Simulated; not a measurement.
All-electron atom: the hassium ion Hs+ in [Rn] 5f12 6d7 7s2 (not the ground configuration).

All-electron calculation, non-relativistic Kohn-Sham, LDA (Slater exchange, Perdew-Wang correlation), spin-polarised, spherical densities, point nucleus; open shells are filled with parallel spins first (spin-orbit coupling, left out, can overturn this in heavy ions); relativity is left out, which matters for an element this heavy. Program: a radial shooting solver on a logarithmic mesh with Libxc functionals.

Energy parts (eV):
total: -1021578.78
kinetic: 1021343.16
electron-nucleus: -2420446.67
Hartree: 392567.63
exchange-correlation: -15042.89

Orbitals (lengths in bohr, moments of r in powers of bohr; r(max) is where P^2 peaks):
orbital  occ.  eigenvalue (eV)    r(max)
1s up       1        -140108.5  0.009296
1s down     1        -140108.5  0.009296
2s up       1        -25134.00   0.05008
2s down     1        -25133.78   0.05008
2p up       3        -24452.76   0.03867
2p down     3        -24452.60   0.03867
3s up       1        -6704.661    0.1340
3s down     1        -6703.973    0.1340
3p up       3        -6358.212    0.1251
3p down     3        -6357.563    0.1251
3d up       5        -5708.431   0.09682
3d down     5        -5707.880   0.09682
4s up       1        -1865.732    0.2864
4s down     1        -1865.265    0.2864
4p up       3        -1696.610    0.2818
4p down     3        -1696.134    0.2818
4d up       5        -1378.291    0.2676
4d down     5        -1377.780    0.2676
4f up       7        -930.3298    0.2201
4f down     7        -929.6997    0.2201
5s up       1        -456.1461    0.5638
5s down     1        -454.3034    0.5637
5p up       3        -383.4230    0.5734
5p down     3        -381.5693    0.5733
5d up       5        -251.7114    0.5946
5d down     5        -249.8349    0.5944
5f up       7         -85.5701    0.6427
5f down     5         -83.6502    0.6425
6s up       1         -81.1249     1.144
6s down     1         -79.1320     1.144
6p up       3         -57.5272     1.220
6p down     3         -55.5420     1.219
6d up       5         -21.1674     1.463
6d down     2         -19.3964     1.467
7s up       1         -12.4857     2.731
7s down     1         -11.8469     2.791

The highest occupied level is 7s down at -11.847 eV. The density falls to 0.001 e/bohr^3 at r = 4.58 bohr.

The run behind this took 0.33 s of wall time on one thread (processor not recorded).
